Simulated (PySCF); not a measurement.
In(F)2(Cl)(HOMe) (CH4ClF2InO), SMILES OC.[Cl][In]([F])[F] (of its parts, which are bonded in the computed structure), neutral, multiplicity 1.

Geometry optimised at PBE0-D3(BJ)/def2-SVP. The structure was generated by enumeration; whether it is a known compound was not checked. The def2 effective core potentials stand for the cores of In; spin–orbit coupling is left out.

Level of theory: PBE0-D3(BJ)/def2-SVP run with PySCF 2.14.0.

Frequencies are harmonic and unscaled.

Task: List the normal modes with their intensities. (Estimate from the structure and the level; the computed values follow.)

Result: 
```csv
mode,ν (cm⁻¹),IR (km/mol),Raman (Å⁴/amu),depolarisation,moving atoms (share of kinetic energy)
1,53,1.1,1.2,0.72,"C 32 %, Cl 32 %, H 14 %, In 11 %, F 10 %"
2,76,0.5,1.0,0.75,"F 22 %, H 20 %, Cl 20 %, C 16 %, In 16 %"
3,84,5.2,0.3,0.62,"H 69 %, F 25 %"
4,108,9.6,1.1,0.75,"F 60 %, Cl 20 %"
5,127,27.8,0.4,0.75,"F 52 %, O 15 %, C 14 %, H 14 %"
6,138,26.2,0.6,0.71,"F 46 %, H 16 %, In 15 %, O 12 %"
7,171,49.3,0.6,0.46,"F 43 %, In 22 %, O 17 %"
8,208,12.5,0.1,0.19,"O 35 %, C 24 %, H 21 %, F 14 %"
9,332,28.9,1.7,0.09,"O 75 %, H 10 %, In 9 %"
10,383,33.7,8.4,0.22,"Cl 76 %, In 19 %"
11,586,52.8,7.4,0.05,"F 86 %, In 11 %"
12,613,64.1,3.5,0.30,"F 83 %, In 16 %"
13,711,151.7,4.6,0.58,H 89 %
14,1073,69.7,4.6,0.39,"C 46 %, O 38 %, H 16 %"
15,1115,90.1,1.3,0.67,"H 81 %, C 10 %, O 9 %"
16,1183,0.3,3.0,0.67,"H 77 %, C 18 %"
17,1356,56.3,1.1,0.40,"H 78 %, C 13 %, O 9 %"
18,1465,3.9,8.7,0.71,"H 91 %, C 8 %"
19,1471,10.4,14.0,0.75,H 95 %
20,1483,14.5,11.0,0.75,H 96 %
21,3072,25.7,123.0,0.02,H 97 %
22,3181,5.0,62.2,0.69,"H 90 %, C 10 %"
23,3202,4.3,52.9,0.73,"H 90 %, C 10 %"
24,3713,159.5,35.7,0.12,H 94 %
```
